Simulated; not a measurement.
Results of a calculation; reference values are marked as such.
Si12+, 2 electrons, occupied as [He].

Code: a radial shooting solver on a logarithmic mesh with Libxc functionals. Model: non-relativistic Kohn-Sham, LDA (Slater exchange, Perdew-Wang correlation), spin-unpolarised, spherical densities, point nucleus.

Energy parts (hartree):
| part | energy |
|---|---|
| total | -186.37552 |
| kinetic | 186.21090 |
| electron-nucleus | -382.06322 |
| Hartree | 16.98804 |
| exchange-correlation | -7.51125 |

Orbitals (lengths in bohr, moments of r in powers of bohr; <r^-3> diverges for s and p1/2; r(90%) holds 90 % of the orbital's charge):
orbital,occ.,eigenvalue (hartree),<1/r>,<r^2>,<r^-3>,r(90%)
1s,2,-85.91818,13.65,0.01638,-,0.197

The highest occupied level is 1s at -2338.0 eV. The electron density at the nucleus is 1657 e/bohr^3. The density falls to 0.001 e/bohr^3 at r = 0.53 bohr.

Time and hardware: the run behind this took 0.02 s (wall time) on one thread (processor not recorded).
